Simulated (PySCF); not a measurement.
H3NSi, singlet, at a GFN2-xTB geometry, atoms displaced at random by about 0.08 Å a coordinate.

PySCF was given this input:
```python
from pyscf import gto, scf

mol = gto.M(
    atom='''
Si   -0.335178    0.555055    0.587231
H    -0.668709    1.386080   -0.358533
N     0.428304   -0.555702   -0.704744
H     0.529969   -0.458857   -1.667911
H     0.734292   -1.572898   -0.333398
''',
    basis='sto-3g',
    charge=0,
    spin=0,
    verbose=4,
)

mf = scf.RHF(mol)
mf.kernel()
g = mf.nuc_grad_method()
grad = g.kernel()
```

### Question
What does this run give for the Mulliken (on the basis functions themselves) charges in atom order, HOMO-LUMO gap, HOMO energy?

### Answer

- Mulliken (on the basis functions themselves) charges in atom order: Si1 0.57, H2 -0.24, N3 -0.57, H4 0.15, H5 0.09
- HOMO-LUMO gap: 13.31 eV
- HOMO energy: -6.66 eV
